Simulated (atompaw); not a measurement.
**LDA (PW92) PAW (atompaw) dataset for californium (Cf), scalar-relativistic all-electron reference.**

```
Element                 : Cf
Generator               : atompaw 4.2.0.5
Type                    : PAW
Functional              : LDA (PW92)
Relativity              : scalar-relativistic
Frozen core             : [Xe] 4f14 5d10 5f9
Valence charge          : 11
Reference configuration : 6s2 6p6 6d1 7s2 7p0
Partial waves           : 6s (bound): rc 1.70 bohr; 7s (bound): rc 1.90 bohr; 6p (bound): rc 2.40 bohr; 7p (bound, empty): rc 2.80 bohr; 6d (bound): rc 3.00 bohr; 6d channel at 0.7 Ry: rc 3.00 bohr; 6f channel at 0.3 Ry: rc 3.00 bohr; 6f channel at 1.15 Ry: rc 3.00 bohr
Local potential         : bessel scheme, radius 2.10 bohr
Core correction         : smooth core density matched at 2.80 bohr
Augmentation charge     : sinc compensation charge, radius 2.85 bohr; PAW radius 3.00 bohr; waves and projectors: custom polynom2 7 10 vanderbiltortho
```

All-electron outer shells of the reference configuration (LDA (PW92), scalar-relativistic, ld1.x):

| shell | level (eV) | outermost node (bohr) | outermost maximum (bohr) |
| --- | --- | --- | --- |
| 5d | -131.64 | 0.39 | 0.71 |
| 6s | -60.36 | 0.69 | 1.18 |
| 6p | -27.27 | 0.79 | 1.42 |
| 5f | -8.43 | 0.38 | 0.86 |
| 7s | -4.87 | 1.54 | 3.13 |
| 6d | -1.99 | 0.94 | 2.20 |
| 7p | -1.17 | 1.99 | 4.72 |

Calculated quality:

- Cutoffs needed: 25 Ry and 50 Ry (the cutoffs (Ry, on a coarse ladder) from which the occupation-weighted sum of valence levels, in a spherical-Bessel basis at the reference potential, stays within 10 and 1 mRy of its value at 400 Ry)
- Ghost test: no extra level below or beside the all-electron valence levels (s, p, d, f tested) (spherical-Bessel basis up to 400 Ry, 20 bohr box)
- Lowest eigenvalue of the overlap operator: 0.06 (s channel)
- Overlap eigenvalues printed by atompaw (projector basis): 0.00155, 0.064, 1.15, 1.74, 31, 897, 1.86e+04, 2.38e+04
- Share of each valence orbital outside the PAW sphere: 6s 0 %, 7s 68 %, 6p 2 %, 7p 94 %, 6d 45 %

Generation and tests took about 17 s on one core of a shared server CPU.
